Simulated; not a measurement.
Reactions of `B[SiH2][GeH3]`.

Computed with an electronic-structure code on PBE0-D4/def2-TZVP structures; ΔE is electronic, products minus reactants. CBS: MP2 limit from def2 TZ/QZ plus the TZ coupled-cluster correction, frozen cores. This one scheme is used for every species. Double bonds are as drawn, so ΔE can hold a change between cis and trans. DFT in def2-TZVPP. B3LYP here is the variant with VWN-RPA as its local correlation; programs differ in this. def2 core potentials past Kr. For Ge, In outer-core shells are correlated without core-valence functions, which leaves a few kJ/mol of doubt a bond. Scalar relativity is left out up to krypton. Each species was taken in one conformer, which may not be the lowest. Close contacts that the SMILES don't draw, and that count in the energies: Cl···B 2.28 Å in `B[SiH2][SiH2]Cl`.

```
                                                                       reaction  r2SCAN-D4 (kJ/mol)  PBE0-D4 (kJ/mol)  B3LYP-D4 (kJ/mol)  ωB97M-V (kJ/mol)  CCSD(T)/CBS(def2) (kJ/mol)
            `B[SiH2][GeH3]` + `CC#CS[SiH3]` → `CC#C[S][GeH3]` + `B[SiH2][SiH3]`                  24                22                 23                27                          27
          `B[SiH2][GeH3]` + `C[N](C)[InH2]` → `C[N]([GeH3])[InH2]` + `B[SiH2]C`                 -37               -32                -38               -47                         -49
                       `B[SiH2][GeH3]` + `NCNCO` → `B[SiH2]CN` + `OC[NH][GeH3]`                  16                19                 11                 6                           5
          `B[SiH2][GeH3]` + `F[CH2][InH2]` → `B[SiH2][CH2][InH2]` + `[F][GeH3]`                -141              -134               -136              -148                        -156
                      `B[SiH2][GeH3]` + `C#COCCS` → `C#C[SiH2][GeH3]` + `BOCCS`                -269              -261               -274              -279                        -285
`B[SiH2][GeH3]` + `[SiH3]SC[SiH2]Cl` → `B[SiH2][SiH2]Cl` + `[SiH3]S[CH2][GeH3]`                  39                34                 47                40                          40
       `B[SiH2][GeH3]` + `C/N=C/N[SiH3]` → `C/N=[CH]\[GeH3]` + `B[SiH2]N[SiH3]`                  22                27                 14                 8                           2
                                      `B[SiH2][GeH3]` + NH₃ → `B[SiH2]N` + GeH₄                  -8                -3                -13               -17                         -12
                       `B[SiH2][GeH3]` + `C[SiH2]N` → `B[SiH2][SiH](C)N` + GeH₄                  15                15                 17                21                          22
      `B[SiH2][GeH3]` + `N[SiH]([SiH3])S` → `BN[SiH]([SiH3])S` + `[SiH3][GeH3]`                -156              -154               -161              -164                        -159
```

Largest T1 diagnostic: 0.017, for `C[N](C)[InH2]`.

Wall-clock times of runs on species here (4 to 15 atoms): PBE0-D4/def2-TZVPP single point (30 runs), 0.46 to 6 s each on 2 to 4 threads, plus one NVIDIA H100 GPU for one of the runs; B3LYP-D4/def2-TZVPP single point (30 runs), 0.83 to 8.5 s each on 2 to 4 threads, plus one NVIDIA H100 GPU for one of the runs; PBE0-D4/def2-TZVP relaxation (30 runs), 2.4 s to 1.7 min each on 2 to 4 threads, plus one NVIDIA H100 GPU for one of the runs; CCSD(T)/def2-TZVPP single point (30 runs), 1.6 s to 11 min each on 2 to 4 threads, plus one NVIDIA H100 GPU for one of the runs. They ran on various AMD EPYC, Arm Neoverse and Intel Xeon processors (where recorded). Some hosts and some GPUs were shared, so the times are rough. The program was a development build.
